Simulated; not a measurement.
Reactions of C2H8BGaO, SMILES `B[CH]([GaH2])CO`.

Isolated molecules relaxed with PBE0-D4/def2-TZVP; ΔE leaves out vibrations. CBS: MP2 limit from def2 TZ/QZ plus the TZ coupled-cluster correction, frozen cores. This one scheme is used for every species, atoms too. Functionals use def2-TZVPP. Open shells (•) are unrestricted, without spin–orbit coupling. Spin–orbit coupling would lower the free atoms: a little for B, C, O; clearly for Ga. For Ga, Se outer-core shells are correlated without core-valence functions, so the limit isn't a true one: a few kJ/mol of doubt a bond, and 10 to 20 or more in all where bonds break to atoms. Scalar relativity is left out up to krypton. One conformer a species, not always the lowest. Close contacts that the SMILES don't draw, and that count in the energies: O···Ga 2.13 Å in `B[CH]([GaH2])CO`; Ga···O 2.21 Å in `OC[CH2][GaH2]`; O···B 1.76 Å in `BC(C)CO`; Ga···O 2.20 Å in `O[Si](O)(O)[O][GaH2]`.

```
                                                                   reaction  CCSD(T)/CBS(def2) (kcal/mol)
     `B[CH]([GaH2])CO` + `C[Si](O)(O)O` → `BO[Si](C)(O)O` + `OC[CH2][GaH2]`                         -17.4
                                 `B[CH]([GaH2])CO` + H₂ → `BCCO` + `[GaH3]`                          15.4
                `B[CH]([GaH2])CO` + `CC[SeH]` → `B[Se]CC` + `OC[CH2][GaH2]`                          -9.5
                             `B[CH]([GaH2])CO` + CH₄ → `BC(C)CO` + `[GaH3]`                             ?
`B[CH]([GaH2])CO` + `[OH][AlH][CH2]S` → `B[O][AlH][CH2]S` + `OC[CH2][GaH2]`                             ?
             `B[CH]([GaH2])CO` + `N[SiH2]F` → `BN[SiH2]F` + `OC[CH2][GaH2]`                         -16.4
                       `B[CH]([GaH2])CO` + `COC` → `CO[CH2][GaH2]` + `BCCO`                             ?
       `B[CH]([GaH2])CO` + `O[Si](O)(O)O` → `O[Si](O)(O)[O][GaH2]` + `BCCO`                          -4.5
                            `B[CH]([GaH2])CO` → B• + 2 C• + Ga• + 8 H• + O•                        1083.5
                        `B[CH]([GaH2])CO` + HCl → `B[CH](Cl)[GaH2]` + CH₃OH                          17.0
```

**Question.** Fill in the missing values. (An estimate is asked.)

**Answer.** The calculation gave: `B[CH]([GaH2])CO` + CH₄ → `BC(C)CO` + `[GaH3]`: +31.1 kcal/mol; `B[CH]([GaH2])CO` + `[OH][AlH][CH2]S` → `B[O][AlH][CH2]S` + `OC[CH2][GaH2]`: -18.2 kcal/mol; `B[CH]([GaH2])CO` + `COC` → `CO[CH2][GaH2]` + `BCCO`: +25.2 kcal/mol.

Largest T1 diagnostic: 0.014, for B•.

Wall times of runs on species here (2 to 14 atoms): PBE0-D4/def2-TZVPP single point (22 runs), 0.05 to 14 s each on 2 to 4 threads, plus one NVIDIA H100 GPU for 3 of the runs; PBE0-D4/def2-TZVP relaxation (22 runs), 0.15 s to 2.3 min each on 2 to 4 threads, plus one NVIDIA H100 GPU for 3 of the runs; CCSD(T)/def2-TZVPP single point (22 runs), 0.1 s to 4.2 min each on 2 to 4 threads, plus one NVIDIA H100 GPU for 4 of the runs; PBE0-D4/def2-TZVP vibrational analysis (17 runs), 0.15 s to 4.1 min each on 2 to 4 threads, plus one NVIDIA H100 GPU for one of the runs. They ran on various AMD EPYC, Arm Neoverse and Intel Xeon processors (where recorded). Some hosts and some GPUs were shared, so the times are rough. The program was a development build.
